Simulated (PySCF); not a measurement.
What settings do to a single point of [Gd(C4H4)2]−

The sound run of [Gd(C4H4)2]− (singlet in the valence; each metal's 4f electrons, 7 of them, lie in its core potential, out of spins and levels) uses PySCF 2.14.0, RKS PBE0, Gd lcecp-1-SVP with ECP53, C def2-SVP, H def2-SVP; non-relativistic Hamiltonian with scalar-relativistic core potentials where named; density fitting; no spin-orbit coupling, grid (50, 194), threshold 1e-8 Eh and 55 cycles, at the relaxed geometry:

```xyz
17

Gd    0.2721   -0.6731   -0.0031
C     0.9405    0.2696    2.3264
C    -0.2451    0.9817    1.9385
C    -1.0455   -0.2153    2.1084
C     0.1664   -0.9612    2.5105
H     1.9898    0.5451    2.4741
H    -0.4487    1.9913    1.5708
H    -2.1135   -0.3851    2.2630
H     0.2968   -1.7982    3.2030
C     1.0122   -0.1324   -2.4043
C    -0.2196   -0.9234   -2.4933
C    -0.9793    0.2390   -2.0403
C     0.2417    1.0117   -1.9563
H     2.0234   -0.2631   -2.7986
H    -0.4896   -1.8151   -3.0658
H    -2.0416    0.4723   -1.9427
H     0.4803    2.0445   -1.6905
```

There Gd1 has a Mulliken charge of 0.57 e and the dipole about the centre of mass is 4.09 D. Each run below changes one thing and starts from free metal ions and neutral atoms unless it says otherwise; with 55 cycles, smearing, a level shift and second-order steps follow where DIIS fails, and their cycles count. Energy shifts count from the sound run. On f atoms grids over 110 angular points are at least (60, 302).

| change | outcome | cycles | energy shift (eV) | largest force component (eV/Å) | charge on Gd1 (e) | dipole about the centre of mass (D) |
| --- | --- | --- | --- | --- | --- | --- |
| H14 put 0.5 Å from Gd1, limit 72 cycles | converged | 15 | 130.01 | 517.84 | 1.32 | 5.29 |
| start from a density of up to 30 smeared cycles (not counted) | converged | 9 | 0.0000 | 0.01 | 0.57 | 4.09 |
| all coordinates × 1.12 | converged | 14 | 6.60 | 3.26 | 0.64 | 4.27 |
| threshold 0.0001 | converged | 7 | 0.0001 | 0.01 | 0.57 | 4.09 |

(1) How does the run with this change end: spin (2S) set to 1, limit 78 cycles?

Unsound on purpose, so not properties of the compound: H14 put 0.5 Å from Gd1, limit 72 cycles.

Forces carry noise of the integration grid, about 0.01 to 0.03 eV/Å.

No frequency check is given that shows the relaxed geometry to be a minimum, and it was reached by following one of several unstable modes of a saddle point. An lcecp potential fixes the number of 4f electrons, so in runs with it no electron can move into or out of that shell.

## Answers

(1) outcome refused.

Time and hardware: 6 of the runs behind this (PySCF; inputs of 17 atoms) took 9.9 s to 6.5 min of wall time each (median 12 s), on 4 threads of Arm Neoverse V1. The hosts were shared with other jobs.
